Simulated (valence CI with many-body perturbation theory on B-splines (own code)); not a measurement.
**Mc108+: key properties**

Computed by relativistic CI+MBPT: five valence electrons over a frozen Dirac-Fock core [He], a basis of 9 s, 9 p, 8 d, 6 f, 3 g, 1 h functions for each j, with the one-electron correlation potential Σ1, the two-electron term Σ2, the three-electron term Σ3, Breit, model QED; selected CI, second order for the rest (own B-spline code, finite nucleus).

No measured spectrum was set against this ion. As an estimate, large intervals hold to a few tenths of a per cent, small ones and those within an open d or f shell to about a per cent. Among the levels kept, up to 1800 cm⁻¹ of a level comes from second order outside the variational space, and about a tenth of that is noise between levels of different J, which matters for small intervals. The start configuration was taken from a lighter ion of the sequence.

Levels are named by their leading jj configuration (3d3/2^4 stands for four electrons in 3d with j = 3/2), which in mixed levels can hold well under half, so a name can repeat and another be missing.

Rates and lifetimes use the calculated energies. Strong lines usually hold to 10 to 20 %, long lifetimes can be off by a factor of two.

**Question.** What is the ground level?

**Answer.** (2s^2 2p1/2^2 2p3/2) J=3/2, composition 50 % 2s²2p³ ²P° + 28 % 2s²2p³ ²D° + 22 % 2s²2p³ ⁴S°, g = 1.245.

**Question.** Among levels below 291630 × 10³ cm⁻¹, which E1 lines absorb most strongly from the ground level?

**Answer.** to (2s^2 2p1/2^2 3d5/2) J=5/2 at 0.05028 nm, f = 0.521; to (2s 2p1/2^2 2p3/2^2) J=3/2 at 0.08997 nm, f = 0.321; to (2s 2p1/2^2 2p3/2 3p1/2) J=5/2 at 0.03700 nm, f = 0.138.

**Question.** What is the ionisation energy?

**Answer.** 42993 eV.

**Question.** Where does the other parity begin?

**Answer.** At (2s 2p1/2^2 2p3/2^2) J=5/2, 109400 × 10³ cm⁻¹.

**Question.** What are the static dipole polarisabilities of the lowest levels?

**Answer.** (2s^2 2p1/2^2 2p3/2) J=3/2 3.98e-06 (tensor 3.8e-07) bohr³, of which the core gives 1.86e-08.

**Question.** How well does LS coupling describe the low levels?

**Answer.** Among the lowest 20 levels the leading LS term, summed over configurations, holds 61 % on average. For single configurations the figures are 61 % in LS and 100 % in jj coupling. Terms mix most in the J = 3/2 level at 191750 × 10³ cm⁻¹, where the leading one holds 37 %.

The calculation behind this took 2.7 min of wall time on one thread of Arm Neoverse V1. The host was shared with other jobs.
